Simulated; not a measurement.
Coulomb parameter of the 5f shell of the nobelium ion No2+ in the model configuration [Rn] 5f12.5 7s1.5, as a second difference U = [E(n + 0.5) + E(n - 0.5) - 2 E(n)] / (0.5)^2 with all orbitals relaxed. "Bare": the charge of the atom changes with n. "Screened": the 7s shell takes up the change at fixed total charge, which measures U(5f,5f) + U(7s,7s) - 2 U(5f,7s). Method: Dirac Kohn-Sham, BLYP, spin-unpolarised, spherical densities, point nucleus; open shells are shared between the two j in proportion to 2j + 1; computed with a radial shooting solver on a logarithmic mesh with Libxc functionals.

\begin{tabular}{lrr}
case & configuration & E - E(n) (eV) \\ \hline
start & [Rn] 5f12.5 7s1.5 & 0.000 \\
bare +0.5 & [Rn] 5f13 7s1.5 & -13.192 \\
bare -0.5 & [Rn] 5f12 7s1.5 & 17.141 \\
screened +0.5 & [Rn] 5f13 7s1 & -4.997 \\
screened -0.5 & [Rn] 5f12 7s2 & 6.302 \\
\end{tabular}

U(bare) = 15.797 eV, U(screened by 7s) = 5.219 eV.

Time and hardware: 5 timed runs behind this took 0.24 to 0.28 s of wall time each (median 0.25 s), on one thread of Intel Xeon Platinum 8488C. The hosts were shared with other jobs, which can slow a run.
